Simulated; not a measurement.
`CO[Si](Cl)(Cl)[SeH]` and `CO[SiH](Cl)Cl` differ in one atom or group.

PBE0-D4/def2-TZVP geometries, multiplicity 1. Each molecule was computed in one conformer, which needn't be the lowest.

Scalar relativity is left out up to krypton.

```
                                      property  `CO[Si](Cl)(Cl)[SeH]`
          HOMO–LUMO gap (PBE0/def2-TZVPP) / eV                   6.95
size of the dipole moment (PBE/def2-TZVPP) / D                   1.69
         HOMO energy (ωB97M-V/def2-TZVPP) / eV                  -9.65
             HOMO energy (PBE/def2-TZVPP) / eV                  -6.30
           HOMO–LUMO gap (PBE/def2-TZVPP) / eV                   4.87
            LUMO energy (PBE0/def2-TZVPP) / eV                  -0.54
```

What does the change do to each property? (Best estimate.)

Computed: 
```csv
property,`CO[SiH](Cl)Cl`,shift
HOMO–LUMO gap (PBE0/def2-TZVPP) / eV,9.49,2.54
size of the dipole moment (PBE/def2-TZVPP) / D,1.37,-0.32
HOMO energy (ωB97M-V/def2-TZVPP) / eV,-11.22,-1.57
HOMO energy (PBE/def2-TZVPP) / eV,-7.34,-1.04
HOMO–LUMO gap (PBE/def2-TZVPP) / eV,6.98,2.11
LUMO energy (PBE0/def2-TZVPP) / eV,0.60,1.14
```

With PBE0 the HOMO falls by 1.40 eV and the LUMO rises by 1.14 eV, so the gap widens by about 2.54 eV. PBE moves the HOMO by -1.04 eV and ωB97M-V by -1.57 eV. Dipoles are sizes alone; their direction can turn.

Spin–orbit coupling is left out; it splits and shifts lone-pair levels of the heavy atoms by tenths of an eV.

Positive LUMOs are unbound, so they and the gaps depend on the basis.

Wall times of runs on species here (9 to 10 atoms): PBE0-D4/def2-TZVPP single point (2 runs), 3.3 to 5.5 s each on 2 to 4 threads, plus one NVIDIA H100 GPU for one of the runs; PBE0-D4/def2-TZVP vibrational analysis, 2.3 min on 4 threads. They ran on AMD EPYC 7R13 or Arm Neoverse V1. The hosts and some GPUs were shared, and the program was a development build.
